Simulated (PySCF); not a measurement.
Nuclear repulsion and electron count by hand

System: CaF, charge +1, singlet, at a GFN2-xTB geometry (such geometries of metal compounds can be far from the true shape). Level: WB97X/cc-pVDZ in PySCF. Sums are taken with unrounded values, so a last digit can differ.

Coordinates (Å):

```
atom        x        y         z
----  -------  -------  --------
Ca1   0.00000  0.00000  -0.61305
F2    0.00000  0.00000   1.36234
```

Question: Work out the nuclear repulsion energy and the numbers of alpha and beta electrons.

Answer: In atomic units each pair adds Z_i Z_j / r_ij, with r in bohr (1 bohr = 0.529177 Å).
| pair | r (Å) | r (bohr) | Z_i Z_j | term (Eh) |
|---|---|---|---|---|
| Ca1-F2 | 1.9754 | 3.7329 | 180 | 48.2193 |
The sum is 48.2193 Eh; PySCF gives 48.2193 Eh. The atomic numbers add up to 29, so at charge +1 there are 28 electrons; multiplicity 1 means 0 unpaired, so 14 alpha and 14 beta.
